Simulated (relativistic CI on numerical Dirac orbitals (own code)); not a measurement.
**Calculated levels, Rf⁹²⁺**

Method of calculation: Dirac-Coulomb-Breit CI, orbitals from a KLI potential per configuration, model QED (radiative potential, 1s self-energy scaled to tabulated hydrogen-like ionisation energies), unscaled Slater integrals (own radial code, finite nucleus).

Configurations in the expansion (outside the closed core [Ne]): 3s2, 3s 3p, 3p2, 3s 3d, 3d2, 3p 3d, 3p 4s, 3s 4s, 3d 4s, 3s 4p, 3s 4d, 3s 4f, 3s 5s, 3s 5p, 4s2, 3s 5d. Levels of other configurations are missing.

```
No.  Configuration  Term  J   E (Ry)    %  Next component (%)
  1            3s2    1S  0    0.000   99                    
  2          3s 3p   3P°  0   18.305  100                    
  3          3s 3p   3P°  1   20.243   68              31 1P°
  4            3p2    3P  0   43.210   67               32 1S
  5          3s 3p   3P°  2  166.938  100                    
  6          3s 3p   1P°  1  171.176   68              31 3P°
  7            3p2    1D  2  188.926   41         21 3s 3d 3D
  8            3p2    3P  1  189.998   98          2 3s 3d 3D
  9          3s 3d    3D  1  191.068   98            2 3p2 3P
 10          3s 3d    3D  2  193.730   44           24 3p2 1D
 11          3p 3d   3F°  2  210.468   75              20 1D°
 12          3p 3d   3D°  1  214.934   51              32 1P°
 13          3s 3d    3D  3  220.085  100                    
 14          3s 3d    1D  2  222.009   64               35 3D
 15          3p 3d   3P°  2  241.996   48              35 3D°
 16          3p 3d   3F°  3  242.452   47              31 1F°
 17            3p2    3P  2  339.366   66               34 1D
 18            3p2    1S  0  341.663   67               33 3P
 19          3p 3d   3D°  2  360.937   53              22 1D°
 20          3p 3d   3F°  3  361.983   52              38 1F°
 21          3p 3d   3P°  1  362.094   55              39 3D°
 22          3p 3d   3P°  0  362.120  100                    
 23            3d2    3F  2  383.808   69               26 1D
 24            3d2    3P  0  387.012   63               36 1S
 25          3p 3d   3F°  4  388.707  100                    
 26          3p 3d   1D°  2  389.997   45              43 3P°
 27          3p 3d   3D°  3  391.927   68              30 1F°
 28          3p 3d   1P°  1  393.427   62              28 3P°
 29            3d2    3F  3  412.395  100                    
 30            3d2    3P  2  413.699   50               26 1D
 31            3d2    1G  4  413.986   77               23 3F
 32            3d2    3P  1  414.459  100                    
 33            3d2    3F  4  441.931   77               23 1G
 34            3d2    1D  2  443.195   48               46 3P
 35            3d2    1S  0  446.284   63               37 3P
 36          3s 4s    3S  1  562.530  100                    
 37          3s 4s    1S  0  564.502  100                    
 38          3s 4p   3P°  0  571.899  100                    
 39          3s 4p   3P°  1  572.026   67              33 1P°
 40          3p 4s   3P°  0  584.002  100                    
 41          3p 4s   3P°  1  584.142   67              33 1P°
 42          3s 4p   3P°  2  632.146  100                    
 43          3s 4p   1P°  1  632.695   67              33 3P°
 44          3s 4d    3D  1  640.941  100                    
 45          3s 4d    3D  2  641.008   61               39 1D
```

Energies count from the lowest computed level; ° marks odd parity.

The mean weight of the leading LS term, summed over parents, in these 45 levels is 74 %, and that of the leading jj configuration (from the same eigenvectors) 98 %, so jj coupling describes them better and the LS labels are nominal.

At this charge energies of transitions that change n are usually good to better than 1 %, and those within a shell (Δn = 0) to a few per cent.

LS names give the leading component of a level, which can be under half, so a name can repeat, a term be missing and a line seem to break the LS rules.

The calculation behind this took 0.95 s (wall time) on one thread (processor not recorded).
